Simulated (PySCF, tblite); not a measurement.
Isomers of C5H11ClSi, one GFN2-xTB conformer each. Single-point energies are computed at PBE0/pcSseg-1 (PySCF, gas phase, no added dispersion term), electronic only.

```json
{"SMILES": "C=C[Si@@H](Cl)CCC", "GFN2-xTB relative energy (kcal/mol)": "8.8"}
{"SMILES": "C=CC[C@@H](C)[SiH2]Cl", "GFN2-xTB relative energy (kcal/mol)": "0.2"}
{"SMILES": "C=C(C)[Si@H](Cl)CC", "GFN2-xTB relative energy (kcal/mol)": "5.1"}
{"SMILES": "ClC[SiH]1CCCC1", "GFN2-xTB relative energy (kcal/mol)": "16.5"}
{"SMILES": "[SiH3][C@@H]1CC[C@H](Cl)C1", "GFN2-xTB relative energy (kcal/mol)": "0.0"}
```

Conformers: `[CH2:1]=[CH:2][Si@@H:3]([Cl:4])[CH2:5][CH2:6][CH3:7]` with C1–C2–Si3–Cl4 134°, C2–Si3–C5–C6 61°, Si3–C5–C6–C7 -178°; `[CH2:1]=[CH:2][CH2:3][C@@H:4]([CH3:5])[SiH2:6][Cl:7]` with C1–C2–C3–C4 -111°, C2–C3–C4–C5 -65°, C3–C4–Si6–Cl7 53°; `[CH2:1]=[C:2]([CH3:3])[Si@H:4]([Cl:5])[CH2:6][CH3:7]` with C1–C2–Si4–Cl5 -128°, C2–Si4–C6–C7 -55°; `[Cl:1][CH2:2][SiH:3]1[CH2:4][CH2:5][CH2:6][CH2:7]1` with Cl1–C2–Si3–C4 -70°, C2–Si3–C4–C5 -131°, Si3–C4–C5–C6 39°, C4–C5–C6–C7 -52°, C5–C6–C7–Si3 37°; `[SiH3:1][C@@H:2]1[CH2:3][CH2:4][C@H:5]([Cl:6])[CH2:7]1` with Si1–C2–C3–C4 -163°, C2–C3–C4–C5 20°, C3–C4–C5–Cl6 128°, C4–C5–C7–C2 -30°.

Q: What does PBE0/pcSseg-1 give for the same structures?

A: 
```tsv
SMILES	PBE0/pcSseg-1 E (Eh)	PBE0/pcSseg-1 (kcal/mol)	GFN2-xTB (kcal/mol)	point group
C=C(C)[Si@H](Cl)CC	-946.31627	0.0	5.1	C1
C=C[Si@@H](Cl)CCC	-946.31255	2.3	8.8	C1
C=CC[C@@H](C)[SiH2]Cl	-946.29662	12.3	0.2	C1
ClC[SiH]1CCCC1	-946.29158	15.5	16.5	C1
[SiH3][C@@H]1CC[C@H](Cl)C1	-946.27343	26.9	0.0	C1
```

GFN2-xTB puts [SiH3][C@@H]1CC[C@H](Cl)C1 lowest instead; measured from each level's own lowest isomer, the values differ by up to 26.9 kcal/mol ([SiH3][C@@H]1CC[C@H](Cl)C1: 0.0 against 26.9). As drawn, the lowest has a C=C bond outside aromatic rings, which the highest lacks. Neighbours under 2.5 kcal/mol apart (C=C(C)[Si@H](Cl)CC and C=C[Si@@H](Cl)CCC) can change places with a better method, another conformer or zero-point energy.

Q: Which frontier levels, dipoles and rotational constants go with these structures?

A: 
```tsv
SMILES	HOMO (eV, PBE0/pcSseg-1)	LUMO (eV)	dipole (D)	A, B, C (MHz)
C=C(C)[Si@H](Cl)CC	-7.74	-0.34	2.00	1690, 1468, 982.6
C=C[Si@@H](Cl)CCC	-8.05	-0.57	2.23	2013, 1030, 725.2
C=CC[C@@H](C)[SiH2]Cl	-7.54	0.06	1.92	2044, 1345, 957.7
ClC[SiH]1CCCC1	-7.77	0.53	2.26	3978, 914.3, 821.2
[SiH3][C@@H]1CC[C@H](Cl)C1	-8.05	0.43	2.08	4061, 862.6, 765.8
```

Q: What happens when harmonic zero-point energies from GFN2-xTB frequencies are added?

A: 
```csv
SMILES,ZPE (kcal/mol),electronic (kcal/mol),with ZPE (kcal/mol)
C=C(C)[Si@H](Cl)CC,90.6,0.0,0.0
C=C[Si@@H](Cl)CCC,90.6,2.3,2.4
C=CC[C@@H](C)[SiH2]Cl,89.8,12.3,11.6
ClC[SiH]1CCCC1,92.5,15.5,17.4
[SiH3][C@@H]1CC[C@H](Cl)C1,89.9,26.9,26.3
```

The zero-point energies span 2.7 kcal/mol. The order is unchanged.

Q: As an exercise, what shares would exp(−E/RT) give at 500 K from these electronic energies alone (no entropy, no degeneracies)?

A: RT = 0.994 kcal/mol: C=C(C)[Si@H](Cl)CC 91.3 %, C=C[Si@@H](Cl)CCC 8.7 %, C=CC[C@@H](C)[SiH2]Cl under 0.1 %, ClC[SiH]1CCCC1 under 0.1 %, [SiH3][C@@H]1CC[C@H](Cl)C1 under 0.1 %.

Wall-clock times with 18 atoms in the input: PBE0/pcSseg-1 NMR shielding in PySCF (5 runs), 16 to 66 s each. They ran on one thread of various AMD EPYC, Arm Neoverse and Intel Xeon processors. The times give a sense of scale. The hosts were shared with other jobs, which can slow a run.
